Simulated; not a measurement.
Results of a calculation; reference values are marked as such.
Rg, configuration [Rn] 5f14 6d10 7s1 (a chosen configuration; the ground configuration is not known). Level of theory: scalar-relativistic Kohn-Sham, BLYP, spin-unpolarised, spherical densities, finite nucleus; Fermi nuclear charge, rms radius 6.05 fm (estimated from 0.836 A^(1/3) + 0.57 fm) (a radial shooting solver on a logarithmic mesh with Libxc functionals).

Local quantities along the radius. ELF = 1/(1 + alpha^2) is the electron localisation function; alpha = (tau - tau_W)/tau_unif compares the Pauli kinetic energy density with that of the uniform gas. tau is taken from the large components.

r (bohr)     ELF    alpha
0.0004509  1.000  0.01034
0.000616   1.000  0.01253
0.0008416  1.000  0.01567
0.00115    1.000  0.02037
0.001571   0.999  0.02780
0.002146   0.998  0.04041
0.002932   0.996  0.06367
0.004005   0.988   0.1111
0.005471   0.954   0.2184
0.007475   0.815   0.4759
0.01021    0.498    1.004
0.01406    0.334    1.413
0.01921    0.498    1.005
0.02625    0.727   0.6125
0.03586    0.709   0.6409
0.04899    0.414    1.190
0.06692    0.430    1.152
0.09143    0.690   0.6704
0.1249     0.494    1.012
0.1706     0.403    1.217
0.2331     0.702   0.6509
0.3185     0.428    1.157
0.4351     0.438    1.133
0.5944     0.638   0.7540
0.812      0.450    1.105
1.109      0.510   0.9809
1.516      0.539   0.9241
2.07       0.434    1.143
2.829      0.296    1.542
3.864      0.115    2.781
5.279      0.016    7.920
7.212      0.001    41.29

On this mesh the ELF has minima near r = 0.014, 0.057, 0.15, 0.37, 0.95 bohr, which separate the shells, and maxima near 0.031 (0.75), 0.091 (0.69), 0.23 (0.70), 0.59 (0.64), 1.3 (0.55).

Cost: the calculation behind this took 0.19 s of wall time on one thread of Intel Xeon Platinum 8375C. The host was shared with other jobs.
